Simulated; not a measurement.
Calculated with an electronic-structure code (gas phase, PBE0-D4/def2-TZVP geometries, no zero-point term in ΔE). CBS: MP2 limit from def2 TZ/QZ plus the TZ coupled-cluster correction, frozen cores. Functionals use def2-TZVPP. One conformer a species, not always the lowest.

Consider the ligand exchange at the Si–S bond: `Cl[SiH2]S[SiH](Cl)Cl` + `BNC` → `BN(C)[SiH2]Cl` + `S[SiH](Cl)Cl`.

```tsv
level	ΔE (kJ/mol)	difference from CCSD(T)/CBS
PBE-D4	29.0	13.3
PBE0-D4	26.0	10.3
ωB97X-V	16.4	0.7
B2PLYP	13.8	-1.9
PBE	25.5	9.8
MP2/def2-TZVPP	14.4	-1.3
CCSD/def2-TZVPP	8.8	-6.9
MP2/def2-QZVPP	16.7	1.0
SCS-MP2/def2-QZVPP	12.9	-2.8
HF/CBS(def2)	3.4	-12.3
CCSD(T)/CBS	15.7	0
```

Largest T1 diagnostic among the species: 0.012.

From PBE to PBE0 (25 % exact exchange), in def2-TZVPP and without D4, ΔE moves by −3.0 kJ/mol. The D4 term adds +5.9 kJ/mol with B3LYP and +3.6 kJ/mol with PBE0; it sums over pairs of atoms, weighted by their polarisabilities, and B3LYP, whose exchange is more repulsive, gets the larger term.

B3LYP here is the variant with VWN-RPA as its local correlation; programs differ in this.

CCSD(T)/CBS has its own doubt, a few kJ/mol and more with outer-core shells, so smaller differences from it don't rank the levels.

Wall times of runs on species here: PBE0-D4/def2-TZVP vibrational analysis (3 runs), 28 s to 3.1 min each. They ran on 2 to 4 threads of Arm Neoverse V2 or Intel Xeon Platinum 8259CL (where recorded). Some shared hosts; development build.
